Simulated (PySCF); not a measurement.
C₆H₁₂O₃, charge -1, doublet, geometry from GFN2-xTB (a state made from the parent by changing its charge; the spin is typed, not shown lowest) (in this run its highest filled SCF level lies above zero, so its values depend strongly on the basis, on diffuse functions most of all); MN15/STO-3G in PySCF.

A correct input:

The PySCF input:
```python
from pyscf import gto, scf, dft

mol = gto.Mole()
mol.atom = '''
    C     3.02837726    1.25865863   -0.05567488
    O     2.29640563    0.08432616    0.12022640
    C     0.93807368    0.23940587   -0.27244349
    C     0.07635208   -0.94151080    0.20697621
    C     0.64890599   -2.27225044   -0.28082145
    O    -1.22178217   -0.80629368   -0.25992180
    C    -2.02140714    0.29773754    0.38483942
    C    -2.89369560    0.88273900   -0.72117115
    O    -1.42644936    1.05132083    1.24070842
    H     2.60311937    2.08780157    0.52644175
    H     3.05648339    1.56331056   -1.11362965
    H     4.04599172    1.06045452    0.28582399
    H     0.87469961    0.31877746   -1.37015341
    H     0.50312279    1.14118400    0.17682840
    H     0.08505485   -0.91437779    1.31128330
    H     0.05923354   -3.09604081    0.11496539
    H     0.60847695   -2.30701069   -1.36794039
    H     1.68132179   -2.36573447    0.04646379
    H    -2.32546185    1.47554106   -1.46012803
    H    -3.64155625    1.53684625   -0.27183403
    H    -3.39551642    0.07574331   -1.25645332
'''
mol.basis = 'sto-3g'
mol.charge = -1
mol.spin = 1
mol.verbose = 5
mol.build()

mf = dft.UKS(mol)
mf.xc = 'mn15'
mf.kernel()
```

It converges to -452.89191 Eh.

Edit:
```diff
 mol.atom = '''
-    C     3.02837726    1.25865863   -0.05567488
-    O     2.29640563    0.08432616    0.12022640
-    C     0.93807368    0.23940587   -0.27244349
-    C     0.07635208   -0.94151080    0.20697621
-    C     0.64890599   -2.27225044   -0.28082145
-    O    -1.22178217   -0.80629368   -0.25992180
-    C    -2.02140714    0.29773754    0.38483942
-    C    -2.89369560    0.88273900   -0.72117115
-    O    -1.42644936    1.05132083    1.24070842
-    H     2.60311937    2.08780157    0.52644175
-    H     3.05648339    1.56331056   -1.11362965
-    H     4.04599172    1.06045452    0.28582399
-    H     0.87469961    0.31877746   -1.37015341
-    H     0.50312279    1.14118400    0.17682840
-    H     0.08505485   -0.91437779    1.31128330
-    H     0.05923354   -3.09604081    0.11496539
-    H     0.60847695   -2.30701069   -1.36794039
-    H     1.68132179   -2.36573447    0.04646379
-    H    -2.32546185    1.47554106   -1.46012803
-    H    -3.64155625    1.53684625   -0.27183403
-    H    -3.39551642    0.07574331   -1.25645332
+C     5.72280362    2.37852010   -0.10521028
+O     4.33957771    0.15935335    0.22719497
+C     1.77270234    0.45241153   -0.51484358
+C     0.14428452   -1.77919756    0.39112835
+C     1.22625460   -4.29393102   -0.53067563
+O    -2.30883369   -1.52367423   -0.49118102
+C    -3.81990588    0.56264241    0.72724111
+C    -5.46829217    1.66813495   -1.36281596
+O    -2.69559862    1.98670844    2.34459911
+H     4.91918268    3.94537317    0.99483073
+H     5.77591651    2.95422881   -2.10445504
+H     7.64581625    2.00396861    0.54012906
+H     1.65294270    0.60240209   -2.58921469
+H     0.95076428    2.15652522    0.33415725
+H     0.16073037   -1.72792360    2.47796631
+H     0.11193517   -5.85066920    0.21725310
+H     1.14985479   -4.35961837   -2.58503269
+H     3.17723771   -4.47059023    0.08780384
+H    -4.39448601    2.78836849   -2.75924208
+H    -6.88154398    2.90421851   -0.51369187
+H    -6.41659609    0.14313411   -2.37435266
 '''
```

Predict the outcome of the edited job.

Coordinates in bohr were typed where the program reads ångström. The run doesn't converge: `SCF not converged.`.

Edit:
```diff
 mol.spin = 1
+mol.max_memory = 4
 mol.build()
```

What happens when this is run?

max_memory was typed in GB, but PySCF reads MB. The program accepts it and gives the same energy as the correct input, -452.89191 Eh, so here the slip does no harm.

Edit:
```diff
 mf.xc = 'mn15'
+mf.max_cycles = 200
+mf.conv_tol = 1e-2
 mf.kernel()
```

What does the program do after this edit?

mf.max_cycles is no attribute (max_cycle is), and conv_tol is loose. The run ends without an error and gives nearly the same energy, 52.5 µEh from the correct input's -452.89191 Eh.

Edit:
```diff
 mf.xc = 'mn15'
+mf.max_cycle = 2
 mf.kernel()
```

What does the program do after this edit?

max_cycle is too small for the SCF. The run doesn't converge: `SCF not converged.`.
